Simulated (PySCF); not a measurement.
## Gas-phase XPS of Cu(IH)(vinyl), computed

Cu(IH)(vinyl), C5H7CuN2 (singlet state).
Geometry (PBE0-D3(BJ)/def2-SVP, Å), atoms numbered from 1 in this order:
```
atom  x, y, z in Å
Cu1   -0.0752   -0.2268   -1.1408
C2    -0.0615   -0.2346    0.7787
N3     0.9915   -0.3600    1.6182
C4     0.6289   -0.3023    2.9464
C5    -0.7193   -0.1321    2.9549
N6    -1.1021   -0.0961    1.6317
H7     1.9362   -0.4824    1.2780
H8     1.3402   -0.3844    3.7630
H9    -1.4182   -0.0368    3.7806
H10   -2.0514    0.0247    1.3036
C11   -0.0912   -0.2005   -3.0502
C12    0.2310    0.8422   -3.8357
H13   -0.3912   -1.0998   -3.6191
H14    0.5485    1.8126   -3.4290
H15    0.2009    0.8001   -4.9362
```

Method used: delta-SCF UKS SCAN, pcX-2 on the ionised atom (unc-x2c-TZVPall on a metal), pcseg-1 elsewhere, spin-free X2C (PySCF 2.14.0). Each binding energy is the total energy of the core-ionised species, with the hole localised on one atom, minus that of the ground state; both are solved self-consistently, so orbital relaxation is included.

Q: What binding energy does each computed site have?

A: 
```tsv
atom(s)	environment	level	binding energy (eV)	2p1/2 (eV)	above the level's lowest (eV)	count
Cu1	copper bonded to 2 C	Cu 2p3/2	936.75	957.41	0.00	1
C2	carbon bonded to Cu and 2 N	C 1s	291.88	–	+4.02	1
N3/N6	nitrogen bonded to 2 C and H	N 1s	407.06	–	0.00	2
C4/C5	carbon bonded to C, N and H	C 1s	292.00	–	+4.14	2
C11	carbon bonded to C, Cu and H	C 1s	287.86	–	0.00	1
C12	carbon bonded to C and 2 H	C 1s	288.34	–	+0.48	1
```

The listed C 1s values span 4.14 eV, from C11 (bonded to C, H and Cu) to C4/C5 (bonded to N, C and H). The widest gap between neighbouring values is 3.54 eV, between 288.34 and 291.88 eV.

Q: What is the longest wavelength that can ionise Cu 2p3/2 of Cu1 vertically?

A: λ = hc/E = 12398.42 eV Å / 936.75 eV = 13.236 Å.

Q: Which photon energy gives electrons from Cu 2p3/2 of Cu1 a kinetic energy of 150 eV, and what is their de Broglie wavelength?

A: hν = 936.75 + 150 = 1086.75 eV, recoil neglected; λ = 12.264 Å/√(E/eV) = 1.00 Å.

One atom of each set of topologically equivalent atoms was ionised and stands for the set; in this conformer not all members are related by symmetry, and their own values weren't computed. Spin contamination (⟨S²⟩ against 0.75 for a pure doublet) is marked for C 1s of C2 (0.98), C 1s of C4/C5 (0.94) and C 1s of C11 (0.87), which makes these values less certain. Spin–orbit coupling isn't in the SCF: each 2p doublet comes from a relaxed spin-free hole plus a matrix of the shell (mean-field spin–orbit coupling and the ground-state 2p splitting), with 2p3/2 averaged over its two sublevels. 2p1/2 minus 2p3/2 (ligand field included): Cu 20.66 eV. Satellites of the metal's 2p lines aren't described. Geometry: PBE0-D3(BJ)/def2-SVP; no solvent, vibrations or thermal averaging. Metal 2p energies of this one-determinant scheme are less reliable than its 1s energies.

Time and hardware: the PySCF run behind this (15 atoms in its input) took 3.9 min on one thread of Intel Xeon at 2.5 GHz, with a peak memory of 0.8 GiB. The host was shared with other jobs.
